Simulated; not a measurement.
Values are calculated unless marked as measured or tabulated.
All-electron atom: Po I in [Hg] 6p4 (the NIST ground configuration).

Level of theory: scalar-relativistic Kohn-Sham, SCAN, spin-unpolarised, spherical densities, finite nucleus; meta-GGA in the generalised Kohn-Sham scheme; Fermi nuclear charge, rms radius 5.5628 fm (a radial shooting solver on a logarithmic mesh with Libxc functionals).

Energy parts (eV):
| part | energy |
|---|---|
| total | -603789.34 |
| kinetic | 686825.41 |
| electron-nucleus | -1510623.25 |
| Hartree | 231010.64 |
| exchange-correlation | -11002.14 |

Orbitals (lengths in bohr, moments of r in powers of bohr; r(90%) holds 90 % of the orbital's charge):
| orbital | occ. | eigenvalue (eV) | <1/r> | r(90%) |
|---|---|---|---|---|
| 1s | 2 | -93319.32 | 105.2 | 0.0285 |
| 2s | 2 | -16874.42 | 24.75 | 0.102 |
| 2p | 6 | -14394.13 | 21.54 | 0.0974 |
| 3s | 2 | -4109.517 | 9.174 | 0.247 |
| 3p | 6 | -3399.719 | 8.246 | 0.256 |
| 3d | 10 | -2695.172 | 7.714 | 0.240 |
| 4s | 2 | -962.8948 | 3.956 | 0.529 |
| 4p | 6 | -729.3651 | 3.548 | 0.571 |
| 4d | 10 | -464.5063 | 3.194 | 0.615 |
| 4f | 14 | -174.9265 | 2.813 | 0.677 |
| 5s | 2 | -174.8683 | 1.685 | 1.15 |
| 5p | 6 | -108.5581 | 1.451 | 1.32 |
| 5d | 10 | -33.9445 | 1.119 | 1.76 |
| 6s | 2 | -17.3324 | 0.6231 | 3.02 |
| 6p | 4 | -5.8079 | 0.4535 | 4.22 |

The highest occupied level is 6p at -5.808 eV. The electron density at the nucleus is 3.486e+06 e/bohr^3 (large components only). For comparison, the ionisation energy in NIST's Atomic Spectra Database is 8.418 eV (measured). In exact Kohn-Sham theory the highest level is minus the ionisation energy, but local and semilocal functionals leave it too shallow, through self-interaction and a potential that decays too fast; potentials with the right tail come closer. The density falls to 0.001 e/bohr^3 at r = 4.72 bohr. Summed over all electrons, <r^2> = 75.98 bohr^2, which gives a Langevin (diamagnetic) susceptibility term of -60.2 x 10^-6 cm^3/mol.

Beside tabulated values, note that spin-unpolarised runs miss the spin-polarisation part of the exchange energy of open shells, and scalar-relativistic runs lack spin-orbit coupling.

Time and hardware: the run behind this took 0.16 s of wall time on one thread (processor not recorded).
